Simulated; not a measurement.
Values are calculated unless marked as measured or tabulated.
Task: Coherent X-ray form factor from a spherical all-electron density. Level of theory: Dirac Kohn-Sham, OLYP, spin-unpolarised, spherical densities, point nucleus (a radial shooting solver on a logarithmic mesh with Libxc functionals).

sin(theta)/lambda (1/angstrom),f0 (electrons)
0.05,104.731
0.1,101.353
0.15,96.774
0.2,91.782
0.25,86.807
0.3,82.024
0.4,73.249
0.5,65.648
0.6,59.230
0.8,49.390
1,42.368
1.25,35.943
1.5,30.943
2,23.106

The species is in the configuration that NIST lists as its ground one. Which atom or ion scatters so?

Result: The bohrium ion Bh+, [Rn] 5f14 6d4 7s2. Extrapolating in s^2 from the first two rows gives f0(0) = 105.9, near the electron count 106; among species with that count, the fall with angle is slower the higher Z, and the table is that of Z = 107; from so few rows the species is fixed only to a neighbour or two.

Timing: the calculation behind this took 0.36 s on one thread of Arm Neoverse N1. The host was shared with other jobs, which can slow a run.
